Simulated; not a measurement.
Task: These are the eigenvalues of the occupied orbitals of an atom or ion with whole-number occupations (eV). Method: scalar-relativistic Kohn-Sham, PW91, spin-unpolarised, spherical densities, finite nucleus; Fermi nuclear charge, rms radius of each element as measured or else 0.836 A^(1/3) + 0.57 fm; computed with a radial shooting solver on a logarithmic mesh with Libxc functionals.

1s: -122189.2
2s: -23042.27
2p: -19013.73
3s: -5862.069
3p: -4748.977
3d: -3811.255
4s: -1515.711
4p: -1152.197
4d: -796.1386
4f: -422.7698
5s: -342.8950
5p: -229.2143
5d: -112.1689
6s: -55.1613
6p: -28.6615
7s: -8.9438
5f: -8.1747

Which element is it, and in what charge state? The configuration may be excited.

Result: Z = 94, plutonium, charge +1: Pu+ in [Rn] 5f6 7s1. The list shows which subshells hold electrons but not how many an open one holds; the 1s level, -4490.4 hartree, gives Z - s = 94.8 by -(Z - s)^2/2, which with screening and relativity narrows Z to a few neighbours, and the depths of the outer levels then fix element, charge and occupations together.

The run behind this took 0.25 s of wall time on one thread (processor not recorded).
